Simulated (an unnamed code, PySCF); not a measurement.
C6H7N, SMILES Nc1ccccc1.

Geometry optimised at PBE-D3(BJ)/def2-SVP. The values are those of a single conformer.

Vertical ionisation energy (IE) and electron affinity (EA) in eV. Rows of orbital energies are one-electron estimates. Where ΔSCF, EOM or ADC give a negative EA the extra electron is unbound and the value depends on the basis.

| level | IE | EA |
|---|---|---|
| −ε(HOMO), −ε(LUMO), HF/def2-TZVP (PySCF) | 7.87 | -3.38 |
| ΔSCF, ωB97X-V/def2-SVPD (unnamed code), final states of multiplicity 2 and 2 | ? | ? |

Q: Complete the blanks. (Estimate from the structure and the level; the computed values follow.)

A: 
- ΔSCF, ωB97X-V/def2-SVPD (unnamed code), final states of multiplicity 2 and 2, IE: 7.85
- ΔSCF, ωB97X-V/def2-SVPD (unnamed code), final states of multiplicity 2 and 2, EA: -1.68

Q: What vertical singlet–triplet gap does ΔSCF give with ωB97X-V/def2-SVPD (unnamed code)? (An estimate is asked for; the answer gives what the named calculation found.)

A: 3.96 eV (triplet above singlet where positive).
